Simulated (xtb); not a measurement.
HCl2Si, charge +1, singlet, at a GFN2-xTB geometry (a state made from the parent by changing its charge).

The xtb input:
```
$ xtb mol.xyz --gfn 2 --chrg 1 --hess --json

# file mol.xyz
4

Cl    -1.70944889    -0.32375147     0.00340062
Si    -0.00677117     0.59276656     0.00857423
Cl     1.71640620    -0.28443079    -0.00953919
H     -0.02347780     2.04036659    -0.01568345
```

Q: What does this run give for the total energy, HOMO-LUMO gap, partial charges in atom order, harmonic frequencies (imaginary ones negative), zero-point energy?

A: 
```json
{
  "total_energy": "-10.9698 Eh",
  "HOMO-LUMO gap": "4.45 eV",
  "partial_charges_in_atom_order": "Cl1 0.18, Si2 0.52, Cl3 0.18, H4 0.13",
  "harmonic frequencies (imaginary ones negative)": "155, 519, 548, 583, 729, 2373 cm⁻¹",
  "zero_point_energy": "7.0 kcal/mol"
}
```
